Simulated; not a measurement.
Results of a calculation; reference values are marked as such.
Species: neutral hydrogen. Configuration: 1s1 (the NIST ground configuration). Code: a radial shooting solver on a logarithmic mesh with Libxc functionals. Model: scalar-relativistic Kohn-Sham, PBEsol, spin-polarised, spherical densities, finite nucleus; open shells are filled with parallel spins first; Gaussian nuclear charge, rms radius 0.8783 fm.

Normalised radial functions P(r) = r R(r), r in bohr:

```
   r/bohr * 1s up (the largest magnitude, 0.723, reaches the edge; | marks zero)
  0.06335 |        *
  0.07375 |         *
  0.08585 |           *
  0.09995 |             *
   0.1164 |               *
   0.1355 |                 *
   0.1577 |                   *
   0.1836 |                      *
   0.2137 |                         *
   0.2488 |                            *
   0.2896 |                                *
   0.3372 |                                   *
   0.3957 |                                       *
   0.4606 |                                           *
   0.5363 |                                              *
   0.6243 |                                                 *
   0.7268 |                                                    *
   0.8461 |                                                     *
    0.985 |                                                      *
    1.147 |                                                     *
    1.335 |                                                    *
    1.554 |                                                *
    1.809 |                                            *
    2.106 |                                      *
    2.472 |                               *
    2.877 |                         *
     3.35 |                  *
      3.9 |             *
     4.54 |        *
    5.285 |    *
    6.153 |  *
```

1s up: eigenvalue -7.391 eV, 0 radial nodes, <r> = 1.56 bohr, 90 % of the charge inside 2.80 bohr.

Timing: the run behind this needed 3.2 s (wall time) on one thread (processor not recorded).
